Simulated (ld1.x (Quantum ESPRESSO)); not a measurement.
**Configuration tests for thorium (Th) (TM)**

```json
{
  "Element": "thorium",
  "Generator": "ld1.x (Quantum ESPRESSO) 7.5",
  "Type": "norm-conserving Troullier–Martins (Kleinman–Bylander form)",
  "Functional": "PBEsol",
  "Relativity": "fully relativistic",
  "Frozen core": "[Rn]",
  "Valence charge": "4",
  "Reference configuration": "5f0 6d2 7s2 7p0",
  "Partial waves": "7s (bound): rc 3.10 bohr; 7p (bound, empty): rc 4.20 bohr; 5f (bound, empty): rc 1.45 bohr; 6d (bound): rc 2.45 bohr",
  "Local potential": "the d channel",
  "Core correction": "a·sin(br)/r model core, default radius (core density twice the valence density)"
}
```

Open shells are filled in proportion to 2j + 1 (rel_dist='average').

Energies are relative to the spin-unpolarised reference configuration 5f0 6d2 7s2 7p0; without spin polarisation the order of configurations can differ from experiment. Not all tests gave a result: 3 of 7 tests not solved or not reliable. Left out of the table: 5f0 6d2 7s1 7p0 (solver errors, printed error -1.5 eV); 5f0 6d1 7s2 7p1 (solver errors, printed error -43.7 eV); 5f1 6d1 7s2 7p0 (solver errors, printed error -53.3 eV). The d channel is local and has no spin–orbit splitting in the pseudo-atom.

| valence configuration | charge | ΔE all-electron (eV) | error AE − PS (meV) |
| --- | --- | --- | --- |
| 5f0 6d1 7s0 7p0 | +3 | 37.896 | -278 |
| 5f0 6d3 7s0 7p0 | +1 | 7.867 | -52 |

Question: What are ΔE and the potential's error for 5f0 6d2 7s0 7p0?

Answer: ΔE = 19.130 eV all-electron; the error (AE − PS) is -56 meV.

Question: What are ΔE and the potential's error for 5f0 6d2 7s0 7p2?

Answer: ΔE = 6.614 eV all-electron; the error (AE − PS) is +14 meV.

These tests converged, but a pseudo level misses the all-electron one widely, so the file describes the atom poorly there or has found another state: 5f0 6d1 7s0 7p0: empty 7s by 5.4 eV.

Note: ghost state, extra bound levels that the all-electron valence spectrum of the same l lacks: s at -3.9 eV. A true bound ghost makes a file unfit for plane-wave use. The potential misses its own reference levels by up to 0.3 eV.

The calculation behind this took 3.8 s of wall time on one thread (processor not recorded).
